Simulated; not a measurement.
Reactions of `FC=CCF`.

Program: an electronic-structure code. Geometries: PBE0-D4/def2-TZVP. ΔE: electronic, gas phase. CCSD(T)/CBS is the MP2 limit (def2-TZVPP, def2-QZVPP) plus CCSD(T) − MP2 in def2-TZVPP, frozen cores. This one scheme is used for every species. Double bonds are as drawn, so ΔE can hold a change between cis and trans. Triplets are unrestricted, without spin–orbit coupling. For Br outer-core shells are correlated without core-valence functions, which leaves a few kJ/mol of doubt a bond. Scalar relativity is left out up to krypton. Each species was taken in one conformer, which may not be the lowest.

```json
{"reaction": "`F/C=C\\CF` → `F/C=C/F` + `[CH2]` (triplet)", "HF/CBS(def2) (kJ/mol)": "317", "CCSD(T)/CBS(def2) (kJ/mol)": "459"}
{"reaction": "`F/C=C\\CF` + HCl → `F/C=C/Cl` + `CF`", "HF/CBS(def2) (kJ/mol)": "48", "CCSD(T)/CBS(def2) (kJ/mol)": "48"}
{"reaction": "`F/C=C\\CF` + H₂ → `C=CF` + `CF`", "HF/CBS(def2) (kJ/mol)": "-67", "CCSD(T)/CBS(def2) (kJ/mol)": "-46"}
{"reaction": "`F/C=C\\CF` → `C=CF` + `[CH]F`", "HF/CBS(def2) (kJ/mol)": "329", "CCSD(T)/CBS(def2) (kJ/mol)": "372"}
{"reaction": "`F/C=C\\CF` + `C=N` → `C=N/C=C/CF` + H–F", "HF/CBS(def2) (kJ/mol)": "-32", "CCSD(T)/CBS(def2) (kJ/mol)": "-53"}
{"reaction": "`F/C=C\\CF` + HBr → `FC/C=C/Br` + H–F", "HF/CBS(def2) (kJ/mol)": "-1", "CCSD(T)/CBS(def2) (kJ/mol)": "-28"}
{"reaction": "`F/C=C\\CF` + `CCCO` → `CCCOCF` + `C=CF`", "HF/CBS(def2) (kJ/mol)": "2", "CCSD(T)/CBS(def2) (kJ/mol)": "6"}
{"reaction": "`F/C=C\\CF` + NH₃ → `NC/C=C\\F` + H–F", "HF/CBS(def2) (kJ/mol)": "3", "CCSD(T)/CBS(def2) (kJ/mol)": "-14"}
{"reaction": "`F/C=C\\CF` → `C=C(F)CF`", "HF/CBS(def2) (kJ/mol)": "-8", "CCSD(T)/CBS(def2) (kJ/mol)": "-7"}
{"reaction": "`F/C=C\\CF` + `FBS` → `FBSCF` + `C=CF`", "HF/CBS(def2) (kJ/mol)": "24", "CCSD(T)/CBS(def2) (kJ/mol)": "18"}
```

Largest T1 diagnostic: 0.018, for `[CH]F`.

Wall-clock times of runs on species here (2 to 15 atoms): PBE0-D4/def2-TZVPP single point (21 runs), 0.05 to 3.8 s each on 2 to 4 threads, plus one NVIDIA H100 GPU for one of the runs; MP2/def2-QZVPP single point (11 runs), 4.3 to 33 s each on 2 to 4 threads, plus one NVIDIA H100 GPU for one of the runs. They ran on various AMD EPYC, Arm Neoverse and Intel Xeon processors (where recorded). Some hosts and some GPUs were shared with other jobs. The program was a development build.
